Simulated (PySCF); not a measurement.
Choosing a molecule for a target property.

Species are written as SMILES; each is one conformer at its optimised geometry, gas phase, non-relativistic unless stated; the electronic structure was computed with PySCF and density fitting.

The conformers computed, where there is a choice (atom-mapped SMILES and torsion angles):
- `[CH3:1][CH2:2][CH2:3][SiH2:4][SiH2:5][CH2:6][F:7]`: C1–C2–C3–Si4 -62°, C2–C3–Si4–Si5 -158°, C3–Si4–Si5–C6 -171°, Si4–Si5–C6–F7 -46°
- `[CH3:1][CH2:2][Si@@H:3]([CH2:4][F:5])[CH2:6][SiH3:7]`: C1–C2–Si3–C4 -33°, C2–Si3–C4–F5 -179°, C2–Si3–C6–Si7 -48°
- `[CH3:1][CH2:2][C:3]1=[C:4]([F:5])[Si@H:6]([O:7][CH3:8])[CH2:9]1`: C1–C2–C3–C4 107°, C4–Si6–O7–C8 93°
- `[CH3:1]/[C:2](=[CH:3]\[N:4]([SiH3:5])[SiH3:6])[CH2:7][O:8][SiH3:9]`: C2–C3–N4–Si5 -48°, C1–C2–C7–O8 -175°, C2–C7–O8–Si9 -133°
- `[CH3:1][O:2][CH2:3][CH2:4][P:5]([CH3:6])[C:7]([F:8])([F:9])[F:10]`: C1–O2–C3–C4 80°, O2–C3–C4–P5 26°, C3–C4–P5–C6 72°, C4–P5–C7–F8 -174°
- `[O:1]=[CH:2][CH2:3][CH2:4][C:5]([SiH3:6])([SiH3:7])[NH:8][SiH3:9]`: O1–C2–C3–C4 6°, C2–C3–C4–C5 -160°, C3–C4–C5–Si6 -54°, C4–C5–N8–Si9 41°

Problem. Wanted: smallest rotational constant below 0.8 GHz (GFN2-xTB) and HOMO–LUMO gap above 7.5 eV (PBE0/pcSseg-1), at GFN2-xTB geometries. Which candidate meets both?
A. `CCC[SiH2][SiH2]CF`
B. `C/C(=C\N([SiH3])[SiH3])CO[SiH3]`
C. `CC[Si@@H](CF)C[SiH3]`
D. `CCC1=C(F)[Si@H](OC)C1`

Solution. A. Computed values:
```
                        species  smallest rotational constant  HOMO–LUMO gap
C/C(=C\N([SiH3])[SiH3])CO[SiH3]                     0.400 GHz        6.37 eV
              CCC[SiH2][SiH2]CF                     0.575 GHz        7.88 eV
          CCC1=C(F)[Si@H](OC)C1                     0.683 GHz        7.03 eV
           CC[Si@@H](CF)C[SiH3]                     0.897 GHz        8.78 eV
```

Problem. Wanted: dipole moment below 1.3 D (PBE0/pcSseg-1) and HOMO energy above -7 eV (PBE0/pcSseg-1), at GFN2-xTB geometries. Which candidate meets both?
A. `C1([Si@@H](CC=1CC)OC)F`
B. `O=CCCC([SiH3])([SiH3])N[SiH3]`
C. `C/C(=C\N([SiH3])[SiH3])CO[SiH3]`
D. `[SiH2](CCC)[SiH2]CF`
E. `COCCP(C)C(F)(F)F`

Solution. C. Computed values:
```csv
species,dipole moment,HOMO energy
C/C(=C\N([SiH3])[SiH3])CO[SiH3],1.05 D,-6.14 eV
C1([Si@@H](CC=1CC)OC)F,1.45 D,-6.90 eV
[SiH2](CCC)[SiH2]CF,1.89 D,-7.99 eV
O=CCCC([SiH3])([SiH3])N[SiH3],2.53 D,-6.52 eV
COCCP(C)C(F)(F)F,3.14 D,-7.14 eV
```

Cost: 6 timed runs behind this (PBE0/pcSseg-1 NMR shielding; inputs of 20 to 24 atoms) needed 42 s to 3.3 min of wall time each (median 70 s), on one thread of various Arm Neoverse and Intel Xeon processors. The hosts were shared, so the times are rough.
